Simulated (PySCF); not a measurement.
**Checking a proposed structure**

A compound C4H11BO2 gives the data below (simulated from a calculation) and was assigned the structure `CCB(OC)OC`.

$^{13}$C{$^{1}$H} NMR (computed): δ 70.2 (CH), 55.8 (CH3), 23.9 (CH3, 2C).

$^{1}$H NMR (600 MHz, computed): δ 4.09 (br, 1H), 3.96 (sept, J = 7.3 Hz, 1H), 3.72 (s, 3H), 1.36 (d, J = 7.3 Hz, 6H).

Computed data (PySCF): coordinates at the PBE0-D3(BJ)/def2-SVP level, spin–spin couplings from B3LYP/pcJ-1 (spin–dipole term only in couplings to heteroatoms), shielding tensors at PBE0/pcSseg-1 (GIAO). Averaged over atoms made equivalent by symmetry, fast rotation or ring inversion, single conformer, gas phase, non-relativistic Hamiltonian.

Referencing at the same level of theory: $^{1}$H, $^{13}$C vs TMS.

Problem. Compare with the shifts computed for the proposed structure, pairing carbons in order of shift.

Solution. Structure with atom numbers: `[CH3:1][CH2:2][B:3]([O:4][CH3:5])[O:6][CH3:7]`; H(Xn) means a hydrogen on atom n.

```
atom  computed for proposal  given list  difference
  C5                   51.6        70.2       -18.6
  C7                   51.6        55.8        -4.2
  C1                    9.5        23.9       -14.4
  C2                    7.3        23.9       -16.6
```

The rms difference is 14.6 ppm and the largest -18.6 ppm at C5 (methyl carbon bonded to O). The carbon types in order of shift don't match either: CH3, CH3, CH3, CH2 for the proposal against CH, CH3, CH3, CH3 in the data. The proposal doesn't fit.

Problem. Which isomer fits?

Solution. SMILES COBOC(C)C.

1. δC 70.2: sp3 CH bonded to O; the inductive effect lowers its shielding.
2. δC 55.8: methyl carbon bonded to O; the inductive effect lowers its shielding.
3. δC 23.9: methyl carbon; a saturated carbon with 1 carbon neighbour and no heteroatom attached.
4. δH 3.72: hydrogen on a methyl carbon bonded to O; its carbon carries O, hence the downfield position.
5. The protons at 3.96 and 1.36 share a coupling of 7.3 Hz (vicinal).

Other isomers checked: CB(O)OC(C)C (rms 19.9 ppm).

The data come from this structure; uniqueness wasn't tested.

Hydrogens on boron are broadened and split by $^{11}$B (spin 3/2, 80 %) and 10B (spin 3). Splittings below 1 Hz are ignored in the labels, and close J values are merged. Unscaled 3J(H,H) at this level run about 10 % above measured values. Shifts are as computed. Against solution values, carbons near 30 ppm lie about +2 ppm off and those near 130 ppm about +5 ppm. Of 1309 compounds with measured shifts, 239 miss one by over three times the rms of a fit or turn the order of signals round; such compounds aren't used in these exercises.

Wall time of the runs with 18 atoms in the input: PBE0/pcSseg-1 NMR shielding (3 runs), 36 to 47 s each; B3LYP/pcJ-1 indirect spin-spin coupling, 2.5 min. They ran on one thread of Arm Neoverse N1 or Arm Neoverse V1 (where recorded). The times give a sense of scale, and aren't a controlled comparison. Some hosts were shared, so the times are rough.
